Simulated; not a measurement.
Ac II, 88 electrons, occupied as [Rn] 7s2.

Method: scalar-relativistic Kohn-Sham, LB94 model potential, spin-polarised, spherical densities, finite nucleus; Fermi nuclear charge, rms radius 5.6697 fm; computed with a radial shooting solver on a logarithmic mesh with Libxc functionals.

Energy parts (eV):
| part | energy |
|---|---|
| kinetic | 812728.40 |
| electron-nucleus | -1761963.87 |
| Hartree | 262227.00 |
(The LB94 potential has no energy functional, so no total or exchange-correlation energy is given.)

Orbitals (lengths in bohr, moments of r in powers of bohr; <r^-3> diverges for s and p1/2; r(90%) holds 90 % of the orbital's charge):
| orbital | occ. | eigenvalue (eV) | <r^2> | <r^-3> | r(90%) |
|---|---|---|---|---|---|
| 1s | 2 | -107332.2 | 0.0002865 | - | 0.0264 |
| 2s | 2 | -19846.67 | 0.004297 | - | 0.0937 |
| 2p | 6 | -16683.65 | 0.003777 | 41550 | 0.0908 |
| 3s | 2 | -4966.429 | 0.02752 | - | 0.228 |
| 3p | 6 | -4080.305 | 0.02914 | 9940 | 0.237 |
| 3d | 10 | -3268.436 | 0.02421 | 1138 | 0.223 |
| 4s | 2 | -1243.980 | 0.1288 | - | 0.483 |
| 4p | 6 | -955.2060 | 0.1492 | 2543 | 0.524 |
| 4d | 10 | -649.5085 | 0.1637 | 263.9 | 0.558 |
| 4f | 14 | -320.3879 | 0.1676 | 58.16 | 0.588 |
| 5s | 2 | -277.6850 | 0.5662 | - | 1.01 |
| 5p | 6 | -189.5715 | 0.7230 | 580.4 | 1.14 |
| 5d | 10 | -94.1818 | 1.038 | 47.33 | 1.39 |
| 6s | 2 | -53.3178 | 2.769 | - | 2.24 |
| 6p | 6 | -31.9615 | 4.171 | 96.24 | 2.77 |
| 6d | 0 | -12.2683 | 9.839 | 4.352 | 4.39 |
| 7s | 2 | -12.8503 | 15.83 | - | 5.39 |
| 7p | 0 | -8.6797 | 26.80 | 13.45 | 6.99 |

The highest occupied level is 7s at -12.850 eV. The density falls to 0.001 e/bohr^3 at r = 5.03 bohr. Summed over all electrons, <r^2> = 83.71 bohr^2, which gives a Langevin (diamagnetic) susceptibility term of -66.3 x 10^-6 cm^3/mol.

Cost: the calculation behind this needed 7 s on one thread (processor not recorded).
